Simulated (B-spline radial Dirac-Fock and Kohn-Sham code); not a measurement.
**Radiative decay of the 3d5/2 hole in Cf⁷⁺**

System: californium as Cf⁷⁺ in the configuration [Rn] 5f5.

Calculated with a radial finite-basis atomic code, using a relativistic independent-particle model: LDA orbitals of the hole state, radiative multipoles to third order, Auger rates from the Coulomb interaction with a continuum orbital, Dirac-Fock energies.

| line | multipole | energy (eV) | width (meV) | share (%) |
| --- | --- | --- | --- | --- |
| M5-N3 | E1 | 2953.3 | 6.50 | 2.60 |
| M5-N6 | E1 | 3712.2 | 11.2 | 4.47 |
| M5-N7 | E1 | 3728.1 | 220 | 87.7 |
| M5-O3 | E1 | 3995.6 | 1.62 | 0.645 |
| M5-P3 | E1 | 4258.0 | 0.357 | 0.143 |
| M5-O6 | E1 | 4259.6 | 0.534 | 0.213 |
| M5-O7 | E1 | 4261.6 | 10.5 | 4.21 |

The listed lines hold 100.0 % of the radiative rate. The radiative width is 0.251 eV in the length form and 0.251 eV in the velocity form; the two differ because the transition energies are not eigenvalue differences of the potential that gave the orbitals.
